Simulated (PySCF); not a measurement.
# Nuclear quadrupole coupling in [RuCp(CO)2(NCH)]+

Species: [RuCp(CO)2(NCH)]+, C8H6NO2Ru (charge +1 and singlet state).
Cartesian coordinates in Å at the PBE0-D3(BJ)/def2-SVP level; atoms count from 1:
```xyz
18
C8H6NO2Ru angstrom
Ru     0.0628    0.1938   -0.4382
C      0.4168   -1.0043    1.4157
C     -0.9336   -0.5015    1.4397
C     -0.8716    0.9118    1.4626
C      0.5066    1.3055    1.4066
C      1.2938    0.1066    1.4251
H      0.7122   -2.0529    1.4186
H     -1.8412   -1.1043    1.4603
H     -1.7263    1.5882    1.4911
H      0.8869    2.3254    1.4460
H      2.3833    0.0603    1.4188
C      1.6019    0.4699   -1.5106
O      2.5561    0.6509   -2.0986
C     -0.9209    1.4440   -1.4744
O     -1.5175    2.2272   -2.0401
N     -0.5461   -1.3394   -1.6070
C     -0.8960   -2.2180   -2.2603
H     -1.2235   -3.0463   -2.8776
```

Field gradients from the PBE0/pcSseg-1 (def2-TZVP on Ru) density (PySCF, non-relativistic but for the core potentials past Kr), principal values in atomic units, ordered |Vxx| ≤ |Vyy| ≤ |Vzz|:

```json
{"atom": "O13", "Vxx": "0.0889", "Vyy": "0.2087", "Vzz": "-0.2976"}
{"atom": "O15", "Vxx": "0.0892", "Vyy": "0.2097", "Vzz": "-0.2989"}
{"atom": "N16", "Vxx": "0.2484", "Vyy": "0.2621", "Vzz": "-0.5104"}
```

Task: Find the asymmetry η = (Vxx − Vyy)/Vzz and the couplings χ = eQV/h (234.96 MHz × Q in barn × V in au), with Q(17O) = −0.0256 b, Q(14N) = 0.02044 b.

Result: 
```csv
atom,environment,nucleus,η,χzz (MHz),χxx (MHz),χyy (MHz)
O13,oxygen bonded to C,17O,0.40,1.790,-0.535,-1.255
O15,oxygen bonded to C,17O,0.40,1.798,-0.537,-1.262
N16,nitrogen bonded to C and Ru,14N,0.03,-2.451,1.193,1.259
```

The gradient is axial or nearly so (η below 0.05) at N16. The tensor is traceless: Vxx + Vyy + Vzz = 0.

Task: What is Vzz at O15 in SI units (1 au = 9.71736 × 10²¹ V/m²)?

Result: -0.2989 au = -2.905 × 10²¹ V/m².

Were the hydrogens deuterons (Q(2H) = 0.00286 b), χzz would run from 201 kHz (H11 and H9) to 206 kHz (H18).

Geometry: PBE0-D3(BJ)/def2-SVP; no solvent, vibrations or thermal averaging. Atoms past krypton carry effective core potentials; spin–orbit coupling is left out. With a basis this small, the couplings can be 20 % off.

The PBE0/pcSseg-1 Ru:def2-TZVP NMR shielding run behind this (18 atoms in its input) took 90 s (wall time) on one thread of Arm Neoverse V1, with a peak memory of 1.4 GiB. The host was shared with other jobs, which can slow a run.
